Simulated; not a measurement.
## Calibrating PBE0-D4/def2-TZVPP on N-containing molecules

The vertical ionisation energy (cation less neutral) in eV of 8 N-containing molecules: x at PBE0-D4/def2-TZVPP, y at CCSD(T)/def2-TZVPP. Shapes, held fixed at every level: PBE0-D4/def2-TZVP. Flexible molecules stand in one conformer, not always the lowest. Programs: an electronic-structure code.

```
                                  molecule  x (eV)  y (eV)
        C5H9N (1,2,3,6-tetrahydropyridine)    8.49    8.64
                     C2H7N (dimethylamine)    8.77    8.92
                 C5H11N (cyclopentylamine)    8.91    9.11
                        C3H4N2 (imidazole)    8.93    8.97
                  SiN2H6 (SMILES NN[SiH3])    9.26       ?
C6H7N (3-methylenecyclobutanecarbonitrile)    9.75   10.01
             C2H6BN (SMILES [BH3-][N+]#CC)   10.01   10.29
             C2H6BN (SMILES [BH3-]C#[N+]C)   10.41   10.59
```

Fit y = c + s·x to the known rows and predict y for SiN2H6.


1. Means of the 7 rows: x = 9.3243, y = 9.504.
2. Σ(Δx)² = 3.1606, Σ(Δx·Δy) = 3.3518, so the slope is 3.3518/3.1606 = 1.0605.
3. Intercept: 9.504 − (1.0605) × 9.3243 = -0.384. The largest residual of the fit is 0.12.
4. SiN2H6: -0.384 + 1.0605 × 9.26 = 9.44 eV.

CCSD(T)/def2-TZVPP gives 9.42 eV, so the prediction is off by +0.02 eV, within the largest residual. Uncorrected, PBE0-D4/def2-TZVPP misses SiN2H6 by -0.16 eV, and the other rows by 0.18 on average. The line removes about 85 % of this miss, partly by chance. Left out in turn, the other rows are missed by 0.07 eV on average, so much of the error is systematic among these molecules. Cations run unrestricted.

Time and hardware: 16 timed runs behind this (inputs of 9 to 17 atoms) needed 1.4 to 42 s of wall time each (median 5.8 s), on 2 to 4 threads of various AMD EPYC, Arm Neoverse and Intel Xeon processors (where recorded), plus one NVIDIA H100 GPU for 7 of the runs. Some hosts and some GPUs were shared, and the program was a development build.
